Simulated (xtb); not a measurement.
Here is a job for xtb.
```
$ xtb mol.xyz --gfn 2 --chrg -1 --hess --json

# file mol.xyz
11

C     -0.19024082     0.13060277     1.42330928
C     -0.00498966     0.11664803     0.05908609
H     -0.28744948     1.05632604     1.97577308
H     -0.20755370    -0.77968074     2.01169741
C      0.08676696     1.20492954    -0.78061181
H      0.17732246     1.09117949    -1.85501323
H     -0.03223483     2.21755638    -0.41733078
C      0.10356375    -1.24871026    -0.60034753
H      0.36600386    -2.02101005     0.12619141
H     -0.84814294    -1.53662037    -1.06173446
H      0.86145311    -1.24857125    -1.38819972
```

Task: What does this run give for the HOMO-LUMO gap, partial charges in atom order, harmonic frequencies (imaginary ones negative), total energy, zero-point energy?

Result: 
| Quantity | Value |
|---|---|
| HOMO-LUMO gap | 3.85 eV |
| partial charges in atom order | C1 -0.23, C2 -0.02, H3 -0.09, H4 -0.10, C5 -0.23, H6 -0.10, H7 -0.09, C8 -0.07, H9 -0.02, H10 -0.03, H11 -0.02 |
| harmonic frequencies (imaginary ones negative) | 25, 93, 262, 407, 423, 499, 534, 628, 879, 934, 1024, 1027, 1040, 1335, 1389, 1434, 1509, 1517, 1522, 1661, 2902, 2942, 2960, 2969, 2985, 3001, 3017 cm⁻¹ |
| total energy | -12.2190 Eh |
| zero-point energy | 55.6 kcal/mol |
